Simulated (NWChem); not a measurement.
```json
[
 {"": "A", "SMILES": "[Zn]([SiH3])[SiH3]", "formula": "ZnSi2H6", "geometry optimised at": "PBE0/def2-SVP"},
 {"": "B", "SMILES": "[SH][PbH]", "formula": "PbH2S, singlet", "geometry optimised at": "PBE0/def2-SVP"},
 {"": "C", "SMILES": "[F][Pb][SH]", "formula": "PbHSF, singlet", "geometry optimised at": "PBE0/def2-SVP"},
 {"": "D", "SMILES": "[SH][Pb][Br]", "formula": "PbHSBr, singlet", "geometry optimised at": "PBE0/def2-SVP"}
]
```

**Question.** Rank by lowest singlet excitation energy, lowest first, as NWChem gives it at CAM-B3LYP/def2-SVPD, TDA; def2 core potentials past Kr. Flexible species stand in one conformer each, which need not be the lowest.

**Answer.** B (3.09 eV), D (3.41 eV), C (3.71 eV), A (4.32 eV)
